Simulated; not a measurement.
Cu(AsMe3)Me (C₄H₁₂AsCu). Total charge 0; singlet. Geometry PBE-D4/def2-SVP, basis def2-TZVP.

| run | HOMO (eV) | LUMO (eV) |
| --- | --- | --- |
| A | -5.45 | 0.10 |
| B | -4.49 | -0.59 |
| C | -7.76 | 2.24 |
| D | -6.38 | 0.81 |
| E | -4.50 | -0.50 |
| F | -4.45 | -0.72 |

Question: The runs used B97M-V, BHLYP, HF, PBE, PBE0, r2SCAN. Estimate which is which.

Answer: A PBE0 (25 % exact exchange); B B97M-V (0 % exact exchange); C HF (100 % exact exchange); D BHLYP (50 % exact exchange); E r2SCAN (0 % exact exchange); F PBE (0 % exact exchange). Exact exchange lowers occupied and raises empty levels; among semilocal functionals meta-GGAs tend to open the gap a little, and such runs are hard to tell apart. The gap grows from 3.73 eV (PBE) to 10.00 eV (HF).

Timing: 6 timed runs behind this (inputs of 18 atoms) took 6 to 23 s of wall time each (median 9.8 s), on 4 threads of Arm Neoverse V1. The hosts were shared, so the times are rough. The program was a development build.
